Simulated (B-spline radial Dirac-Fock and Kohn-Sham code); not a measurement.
Model: Dirac-Fock ΔSCF + Breit + QED. Program: a radial atomic solver. Correlation energy is missing from these numbers.

Question: Identify the element and charge state from the binding energies below (tabulated ground configuration; the least bound level is included).

```tsv
level	binding energy (eV)
K	94873.4
L2	18021.1
M1	5914.0
M2	5605.3
M3	5043.7
N3	2241.6
N4,5	2002.3
```

Answer: Po⁴⁰⁺: Z = 84 with 44 electrons, [Kr] 4d8. The hydrogen-like estimate √(E/Ry) = 83.5 for the K level lies 0.5 below Z (screening lowers it, relativity raises it); the outermost level, at 2002.3 eV, points to the charge.

Question: An atom or ion in its tabulated ground configuration has these computed binding energies (the last is its least bound level). Which is it?

```tsv
level	binding energy (eV)
2s	42909.0
2p1/2	41875.1
2p3/2	32158.3
3p1/2	15159.1
3p3/2	12694.9
3d5/2	11588.6
4s	7754.0
```

Answer: Ds⁸¹⁺: Z = 110 with 29 electrons, [Ar] 3d10 4s1.

Question: Identify the element and charge state from the binding energies below (tabulated ground configuration; the least bound level is included).

```csv
level,binding energy (eV)
K,20265.0
L1,3928.4
L3,3603.6
M1,1449.8
"M2,3",1361.1
```

Answer: Nb²⁶⁺: Z = 41 with 15 electrons, [Ne] 3s2 3p3. The hydrogen-like estimate √(E/Ry) = 38.6 for the K level lies 2.4 below Z (screening lowers it, relativity raises it); the outermost level, at 1361.1 eV, points to the charge.

Question: An atom or ion in its tabulated ground configuration has these computed binding energies (the last is its least bound level). Which is it?

```tsv
level	binding energy (eV)
1s	81902.7
2s	17301.4
2p3/2	14984.7
3s	6388.0
3p1/2	6137.2
3p3/2	5716.6
3d	5306.7
```

Answer: Pt⁵⁴⁺: Z = 78 with 24 electrons, [Ar] 3d6. The hydrogen-like estimate √(E/Ry) = 77.6 for the K level lies 0.4 below Z (screening lowers it, relativity raises it); the outermost level, at 5306.7 eV, points to the charge.

Question: Identify the element and charge state from the binding energies below (tabulated ground configuration; the least bound level is included).

```tsv
level	binding energy (eV)
2p1/2	14426.3
3p3/2	3067.3
4p3/2	792.5
4d3/2	591.3
5s	322.9
4f5/2	311.6
5d	190.1
```

Answer: Hg¹¹⁺: Z = 80 with 69 electrons, [Xe] 4f14 5d1.
